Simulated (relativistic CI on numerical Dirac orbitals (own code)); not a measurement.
## Electric-dipole transitions in Hs³³⁺

Method of calculation: Dirac-Coulomb-Breit CI, KLI orbitals optimised for each configuration, model QED, unscaled Slater integrals (own radial code, finite nucleus).

Configurations in the expansion (outside the closed core [Kr] 4d10): 4f¹⁴5s²5p⁶5d⁷, 4f¹⁴5s²5p⁶5d⁶5f, 4f¹⁴5s²5p⁵5d⁸, 4f¹⁴5s²5p⁶5d⁶6s, 4f¹⁴5s²5p⁶5d⁶5g, 4f¹⁴5s²5p⁵5d⁷5f, 4f¹⁴5s5p⁶5d⁸, 4f¹⁴5s²5p⁶5d⁵5f6s, 4f¹⁴5s²5p⁶5d⁶6p, 4f¹⁴5s²5p⁵5d⁷5g, 4f¹⁴5s5p⁶5d⁷5f, 4f¹⁴5s²5p⁶5d⁵6s6p, 4f¹⁴5s²5p⁶5d⁶6d, 4f¹⁴5s²5p⁵5d⁷6s, 4f¹⁴5s²5p⁶5d⁶7s, 4f¹⁴5s5p⁶5d⁷6s, 4f¹³5s²5p⁶5d⁸, 4f¹⁴5s²5p⁶5d⁵6s², 4f¹⁴5s²5p⁶5d⁴5f6s², 4f¹⁴5s²5p⁶5d⁴5g6s², 4f¹⁴5s²5p⁵5d⁵5f6s², 4f¹⁴5p⁶5d⁹, 4f¹⁴5p⁵5d¹⁰, 4f¹⁴5p⁵5d⁹5f. Double excitations out of closed p, d and f shells are left out; levels of such configurations are missing from the list, as are those of other unlisted configurations, and high levels can miss mixing partners. These lack a partner that the ground configuration has and come out too high: 4f¹⁴5s²5p⁵5d⁷5g, 4f¹⁴5s²5p⁵5d⁷6s, 4f¹³5s²5p⁶5d⁸.

| λ vac (Å) | Lower | Upper | A (s⁻¹) | log gf | S velocity/length |
| --- | --- | --- | --- | --- | --- |
| 49.171 | 4f¹⁴5s²5p⁶5d⁷ ⁴F9/2 [5] | 4f¹⁴5s²5p⁶5d⁶5f ²H°11/2 [374] | 4.36e+12 | 1.28 | 0.78 |
| 49.245 | 4f¹⁴5s²5p⁶5d⁷ ²H11/2 [9] | 4f¹⁴5s²5p⁶5d⁶5f ²I°13/2 [381] | 8.09e+12 | 1.61 | 0.79 |
| 49.287 | 4f¹⁴5s²5p⁶5d⁷ ²F5/2 [11] | 4f¹⁴5s²5p⁶5d⁶5f ²G°7/2 [395] | 5.35e+12 | 1.19 | 0.74 |
| 49.333 | 4f¹⁴5s²5p⁶5d⁷ ⁴F7/2 [4] | 4f¹⁴5s²5p⁶5d⁶5f ²G°7/2 [363] | 3.61e+12 | 1.02 | 0.73 |
| 49.346 | 4f¹⁴5s²5p⁶5d⁷ ⁴F9/2 [1] | 4f¹⁴5s²5p⁶5d⁶5f ⁴G°11/2 [220] | 6.72e+12 | 1.47 | 0.76 |
| 49.370 | 4f¹⁴5s²5p⁶5d⁷ ²D5/2 [3] | 4f¹⁴5s²5p⁶5d⁶5f ²F°7/2 [260] | 6.92e+12 | 1.31 | 0.73 |
| 49.384 | 4f¹⁴5s²5p⁶5d⁷ ²F7/2 [10] | 4f¹⁴5s²5p⁶5d⁶5f ²G°9/2 [389] | 7.69e+12 | 1.45 | 0.75 |
| 49.386 | 4f¹⁴5s²5p⁶5d⁷ ⁴F9/2 [1] | 4f¹⁴5s²5p⁶5d⁶5f ²G°9/2 [218] | 5.35e+12 | 1.29 | 0.73 |
| 49.408 | 4f¹⁴5s²5p⁶5d⁷ ²P3/2 [2] | 4f¹⁴5s²5p⁶5d⁶5f ²D°5/2 [234] | 6.83e+12 | 1.18 | 0.73 |
| 49.449 | 4f¹⁴5s²5p⁶5d⁷ ²D5/2 [3] | 4f¹⁴5s²5p⁶5d⁶5f ²P°3/2 [257] | 5.85e+12 | 0.93 | 0.73 |
| 49.463 | 4f¹⁴5s²5p⁶5d⁷ ⁴F9/2 [1] | 4f¹⁴5s²5p⁶5d⁶5f ²G°9/2 [214] | 2.09e+12 | 0.88 | 0.73 |
| 49.481 | 4f¹⁴5s²5p⁶5d⁷ ²D5/2 [3] | 4f¹⁴5s²5p⁶5d⁶5f ²D°5/2 [253] | 6.80e+12 | 1.18 | 0.72 |
| 49.487 | 4f¹⁴5s²5p⁶5d⁷ ⁴F9/2 [1] | 4f¹⁴5s²5p⁶5d⁶5f ⁴D°7/2 [212] | 7.18e+12 | 1.32 | 0.72 |
| 49.559 | 4f¹⁴5s²5p⁶5d⁷ ⁴F9/2 [5] | 4f¹⁴5s²5p⁶5d⁶5f ²H°9/2 [365] | 4.71e+12 | 1.24 | 0.72 |
| 49.680 | 4f¹⁴5s²5p⁶5d⁷ ⁴F7/2 [4] | 4f¹⁴5s²5p⁶5d⁶5f ⁴G°9/2 [357] | 5.19e+12 | 1.28 | 0.75 |
| 49.692 | 4f¹⁴5s²5p⁶5d⁷ ²H11/2 [9] | 4f¹⁴5s²5p⁶5d⁶5f ²H°11/2 [374] | 3.70e+12 | 1.22 | 0.71 |
| 49.875 | 4f¹⁴5s²5p⁶5d⁷ ⁴F9/2 [5] | 4f¹⁴5s²5p⁶5d⁶5f ²H°11/2 [360] | 3.67e+12 | 1.22 | 0.75 |
| 50.010 | 4f¹⁴5s²5p⁶5d⁷ ²F7/2 [10] | 4f¹⁴5s²5p⁶5d⁶5f ²F°7/2 [377] | 3.93e+12 | 1.07 | 0.69 |
| 50.118 | 4f¹⁴5s²5p⁶5d⁷ ⁴F9/2 [5] | 4f¹⁴5s²5p⁶5d⁶5f ⁴D°7/2 [356] | 3.90e+12 | 1.07 | 0.71 |
| 50.411 | 4f¹⁴5s²5p⁶5d⁷ ²H11/2 [9] | 4f¹⁴5s²5p⁶5d⁶5f ²H°11/2 [360] | 3.19e+12 | 1.16 | 0.67 |

Terms are leading LS components. Brackets give the number of a level in order of energy, since labels repeat. The list gives strong lines, with weight on those to low levels, among the lowest 400 of 9178 levels, so that lines to higher ones, which can be the strongest, are missing. Levels whose partners in the same complex of configurations lie outside the list can be far off, and so can their lines. Rates are taken at the computed energies, electric ones in the length gauge. A velocity-to-length ratio far from 1 marks an uncertain rate.

At this charge energies of transitions that change n are usually good to better than 1 %, and those within a shell (Δn = 0) to a few per cent. Terms inside the open d or f shell come out 10 to 20 % too wide with unscaled integrals.

LS names give the leading component of a level, which can be under half, so a name can repeat, a term be missing and a line seem to break the LS rules.

The run behind this took 11 s of wall time on one thread of Arm Neoverse V2. The host was shared with other jobs.
